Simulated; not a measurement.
Reaction (ligand exchange at the Al–C bond): `[CH3][AlH][CH]=N` + HCl → `[CH3][AlH][Cl]` + `C=N`

Gas-phase electronic energies from the program, PBE0-D4/def2-TZVP geometries. CCSD(T)/CBS adds triple-zeta CCSD(T) − MP2 to the extrapolated MP2 energy (def2 sets, frozen cores). This one scheme is used for every species. DFT in def2-TZVPP. HSE06 is defined as in plane-wave codes. One conformer a species, not always the lowest.

`[CH3][AlH][CH]=N`:

```xyz
10

C     0.972    0.334    1.424
Al    0.782    0.225   -0.506
C    -0.965   -0.333   -1.265
N    -1.878   -0.572   -0.404
H     1.756   -0.341    1.783
H     0.037    0.073    1.925
H     1.264    1.341    1.738
H     1.971    0.565   -1.510
H    -1.177   -0.439   -2.343
H    -2.761   -0.854   -0.843
```

HCl:

```xyz
2

Cl    0.564    0.106   -0.283
H    -0.564   -0.106    0.283
```

`[CH3][AlH][Cl]`:

```xyz
7

C    -0.396    0.819   -0.232
Al    0.526   -0.798    0.307
Cl   -0.297   -2.671   -0.188
H    -0.641    1.430    0.643
H    -1.321    0.613   -0.774
H     0.245    1.435   -0.870
H     1.884   -0.829    1.113
```

`C=N`:

Z-matrix (Å, degrees):
```
C
N 1 1.261
H 1 1.096 2 124.9
H 1 1.092 2 118.8 3 -180.0
H 2 1.021 1 111.0 3 -0.0
```

| level | ΔE (kJ/mol) | difference from CCSD(T)/CBS |
| --- | --- | --- |
| BLYP-D4 | -175.9 | 6.1 |
| CAM-B3LYP-D4 | -182.3 | -0.3 |
| ωB97X-V | -182.4 | -0.4 |
| PBE-QIDH | -186.4 | -4.4 |
| PBE | -177.4 | 4.6 |
| r2SCAN | -187.0 | -5.0 |
| r2SCANh | -188.0 | -6.0 |
| HSE06 | -182.8 | -0.8 |
| SCS-MP2/def2-TZVPP | -183.7 | -1.7 |
| CCSD(T)/def2-TZVPP | -179.6 | 2.4 |
| CCSD(T)/CBS | -182.0 | 0 |

Largest T1 diagnostic among the species: 0.012.

From BLYP to BHLYP (50 % exact exchange), in def2-TZVPP and without D4, ΔE moves by −10.6 kJ/mol. Leaving LDA and LC-ωPBE aside and taking each functional with its dispersion term where it has one, the values, not all of them listed here, spread over 15.0 kJ/mol, from r2SCAN0-D4 to revPBE-D4. LDA lies +3.5 kJ/mol from PBE without D4. In def2-TZVPP, CCSD(T) changes the Hartree–Fock value by +18.8 kJ/mol (the triples alone add +2.3 kJ/mol) and MP2 changes it by +13.6 kJ/mol.

CCSD(T)/CBS has its own doubt, a few kJ/mol and more with outer-core shells, so smaller differences from it don't rank the levels.

Wall times of runs on species here (2 to 10 atoms): BLYP-D4/def2-TZVPP single point (4 runs), 0.2 to 2.1 s each; PBE0-D4/def2-TZVPP single point (4 runs), 0.2 to 2.6 s each; CAM-B3LYP-D4/def2-TZVPP single point (4 runs), 0.25 to 3.1 s each; r2SCAN0-D4/def2-TZVPP single point (4 runs), 0.55 to 4.7 s each; PBE0-D4/def2-TZVP relaxation (4 runs), 0.65 to 63 s each; PBE0-D4/def2-TZVP vibrational analysis (4 runs), 1.5 s to 2 min each. They ran on 2 threads of Arm Neoverse V2 (where recorded). Some hosts were shared, so the times are rough. The program was a development build.
